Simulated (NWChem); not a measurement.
Species: CH₆AlClO; SMILES of its parts CO.[Cl][AlH2]

```xyz
10

Al     1.0989    -0.2763     0.1370
H      1.5002     0.0390     1.6576
H      2.1960    -0.2882    -1.0304
Cl    -0.6021    -1.5935    -0.0662
C     -1.0069     1.9059     0.2464
O      0.1823     1.4169    -0.4114
H     -0.7590     2.3791     1.2185
H     -1.6395     1.0149     0.4135
H     -1.5342     2.6193    -0.4158
H      0.7694     2.1472    -0.6862
```
Atoms are numbered in this order, from 1.

Results from NWChem. Geometry: optimised at PBE-D3(BJ)/def2-SVP. Ions are spin-unrestricted doublets at the neutral geometry; other ion states weren't tried.

```
level                  vertical ionisation energy, ΔSCF (eV)  −ε(HOMO) (eV)  ΔSCF minus −ε(HOMO) (eV)
---------------------  -------------------------------------  -------------  ------------------------
B3LYP/def2-SVP                                          9.64           7.20                      2.44
PBE/def2-SVP                                            9.29           6.14                      3.15
Hartree-Fock/def2-SVP                                   9.76          10.64                     -0.88
r2SCAN/def2-SVP                                         9.54           6.51                      3.03
BHandHLYP/def2-SVP                                      9.95           8.66                      1.29
```
